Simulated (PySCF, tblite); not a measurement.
Isomers of C5H11PSSi, one GFN2-xTB conformer each. Single-point energies are computed at PBE0/pcSseg-1 (PySCF, gas phase, no added dispersion term), electronic only.

```csv
SMILES,GFN2-xTB relative energy (kcal/mol)
C=C[C@@H]1[C@@H]([SiH3])C[P@@H]1=S,21.8
C=CC[P@@]1(=S)C[C@@H]1[SiH3],38.6
C[P@]1(=S)CC=C([SiH3])C1,0.0
```

Conformers: `[CH2:1]=[CH:2][C@@H:3]1[C@@H:4]([SiH3:5])[CH2:6][P@@H:7]1=[S:8]` with C1–C2–C3–C4 -130°, C2–C3–C4–Si5 145°, C3–C4–C6–P7 -17°, C4–C6–P7–S8 139°, C2–C3–P7–C6 101°; `[CH2:1]=[CH:2][CH2:3][P@@:4]1(=[S:5])[CH2:6][C@@H:7]1[SiH3:8]` with C1–C2–C3–P4 -96°, C2–C3–P4–S5 -175°; `[CH3:1][P@:2]1(=[S:3])[CH2:4][CH:5]=[C:6]([SiH3:7])[CH2:8]1` with C1–P2–C4–C5 -83°, P2–C4–C5–C6 -17°, C5–C6–C8–P2 18°, C1–P2–C8–C6 82°.

Q: What does PBE0/pcSseg-1 give for the same structures?

A: 
| SMILES | PBE0/pcSseg-1 E (Eh) | PBE0/pcSseg-1 (kcal/mol) | GFN2-xTB (kcal/mol) | point group |
| --- | --- | --- | --- | --- |
| C[P@]1(=S)CC=C([SiH3])C1 | -1225.50733 | 0.0 | 0.0 | C1 |
| C=C[C@@H]1[C@@H]([SiH3])C[P@@H]1=S | -1225.45541 | 32.6 | 21.8 | C1 |
| C=CC[P@@]1(=S)C[C@@H]1[SiH3] | -1225.45173 | 34.9 | 38.6 | C1 |

Both levels put the same isomer lowest; measured from each level's own lowest isomer, the values differ by up to 10.8 kcal/mol (C=C[C@@H]1[C@@H]([SiH3])C[P@@H]1=S: 21.8 against 32.6). As drawn, the highest has a three-membered ring, which the lowest lacks. Neighbours under 2.5 kcal/mol apart (C=C[C@@H]1[C@@H]([SiH3])C[P@@H]1=S and C=CC[P@@]1(=S)C[C@@H]1[SiH3]) can change places with a better method, another conformer or zero-point energy.

Q: Which frontier levels, dipoles and rotational constants go with these structures?

A: 
```json
{"SMILES": "C[P@]1(=S)CC=C([SiH3])C1", "HOMO (eV, PBE0/pcSseg-1)": "-6.41", "LUMO (eV)": "-0.65", "dipole (D)": "4.49", "A, B, C (MHz)": "2618, 635.8, 621.6"}
{"SMILES": "C=C[C@@H]1[C@@H]([SiH3])C[P@@H]1=S", "HOMO (eV, PBE0/pcSseg-1)": "-6.65", "LUMO (eV)": "-0.24", "dipole (D)": "4.16", "A, B, C (MHz)": "1593, 859.2, 620.3"}
{"SMILES": "C=CC[P@@]1(=S)C[C@@H]1[SiH3]", "HOMO (eV, PBE0/pcSseg-1)": "-6.31", "LUMO (eV)": "-0.77", "dipole (D)": "4.55", "A, B, C (MHz)": "1381, 945.7, 644.9"}
```

Q: What happens when harmonic zero-point energies from GFN2-xTB frequencies are added?

A: 
```json
{"SMILES": "C[P@]1(=S)CC=C([SiH3])C1", "ZPE (kcal/mol)": "87.2", "electronic (kcal/mol)": "0.0", "with ZPE (kcal/mol)": "0.0"}
{"SMILES": "C=C[C@@H]1[C@@H]([SiH3])C[P@@H]1=S", "ZPE (kcal/mol)": "86.8", "electronic (kcal/mol)": "32.6", "with ZPE (kcal/mol)": "32.2"}
{"SMILES": "C=CC[P@@]1(=S)C[C@@H]1[SiH3]", "ZPE (kcal/mol)": "86.8", "electronic (kcal/mol)": "34.9", "with ZPE (kcal/mol)": "34.5"}
```

The zero-point energies span 0.4 kcal/mol. The order is unchanged.

Wall time of the runs with 19 atoms in the input, where recorded: PBE0/pcSseg-1 NMR shielding in PySCF (3 runs), 43 to 90 s each. They ran on one thread of Arm Neoverse N1 (where recorded). Some hosts were shared with other jobs.
